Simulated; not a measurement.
Task: Excited configurations of neutral francium: one electron is placed in a higher orbital outside [Rn]. The ground configuration is [Rn] 7s1. Method: Dirac Kohn-Sham, PBE, spin-unpolarised, spherical densities, point nucleus; open shells are shared between the two j in proportion to 2j + 1; computed with a radial shooting solver on a logarithmic mesh with Libxc functionals. Excitation = E - E(ground); binding = E(ion) - E, where the ion is the core of charge +1; n* = 1/sqrt(2 binding) in atomic units, and the quantum defect is n - n*. Eigenvalue and <r> are those of j = l + 1/2.

| outer orbital | excitation (eV) | binding (eV) | n* | quantum defect | eigenvalue (eV) | <r> (bohr) |
|---|---|---|---|---|---|---|
| 5f | 3.119 | 0.915 | 3.856 | 1.144 | -0.432 | 17.16 |
| 6f | 3.397 | 0.637 | 4.623 | 1.377 | -0.366 | 28.83 |
| 7p | 1.587 | 2.446 | 2.358 | 4.642 | -1.207 | 8.239 |
| 7d | 2.772 | 1.261 | 3.284 | 3.716 | -0.665 | 14.49 |
| 7f | 3.571 | 0.462 | 5.424 | 1.576 | -0.287 | 43.01 |

Estimate the row for 6d.

Result: excitation (eV) 1.925; binding (eV) 2.109; n* 2.540; quantum defect 3.460; eigenvalue (eV) -0.582; <r> (bohr) 7.367. The Delta-SCF ionisation energy is 4.033 eV (NIST Atomic Spectra Database: 4.073 eV, measured). Self-interaction in the functional shifts the binding energies and quantum defects, so they are the method's values and not measured ones. Spin polarisation and multiplet splitting are left out, so open shells lie too high by an amount that depends on their filling.

Beside tabulated values, note that spin-unpolarised runs miss the spin-polarisation part of the exchange energy of open shells.

Time and hardware: 8 timed runs behind this took 0.17 to 0.31 s of wall time each (median 0.22 s), on one thread (processor not recorded).
